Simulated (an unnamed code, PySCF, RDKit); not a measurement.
Complex: NH3 (SMILES N) (first 4 atoms) with CHF3 (SMILES FC(F)F); geometry from B3LYP-D3(BJ)/def2-TZVP.
(charge 0, multiplicity 1):
| atom | x (Å) | y (Å) | z (Å) |
|---|---|---|---|
| N | -0.0733 | -0.1000 | 0.0294 |
| H | 0.7195 | -0.6063 | -0.3493 |
| H | -0.9114 | -0.5810 | -0.2784 |
| H | -0.0779 | 0.8174 | -0.4029 |
| F | 1.2854 | 0.4793 | 3.7908 |
| C | 0.0623 | 0.1019 | 3.3748 |
| F | -0.8274 | 0.9987 | 3.8391 |
| F | -0.2174 | -1.0879 | 3.9382 |
| H | 0.0215 | 0.0382 | 2.2854 |

Counterpoise-corrected where a basis set is named; no monomer relaxation. Rows marked so take none.

Frozen-core correlation. Rows in 6-31G* carry no dispersion term and start afresh at each structure (6-31G* with six Cartesian d functions). MP2/6-31G* freezes PySCF's default core.

Programs: unnamed code (Gaussian orbitals); PySCF for 6-31G* rows, the dispersion terms; RDKit for the force fields. Values without a source in brackets are computed.

```tsv
level	interaction energy (meV)
MMFF94	-69.3
HF/aug-cc-pVDZ	-148.4
r2SCAN-D3(BJ)/def2-TZVPPD	-177.3
B3LYP/6-31G* (no counterpoise)	-228.3
B3LYP-D3(BJ)/def2-TZVPPD	-198.7
BHLYP/def2-TZVPPD	-187.8
CAM-B3LYP-D3(BJ)/def2-TZVPPD	-209.1
MP2/6-31G*	-190.2
SCS-MP2/aug-cc-pVTZ	[?]
```

Some entries are withheld; supply them.


- SCS-MP2/aug-cc-pVTZ, interaction energy (meV): -166.0

The unnamed code is an electronic-structure program.
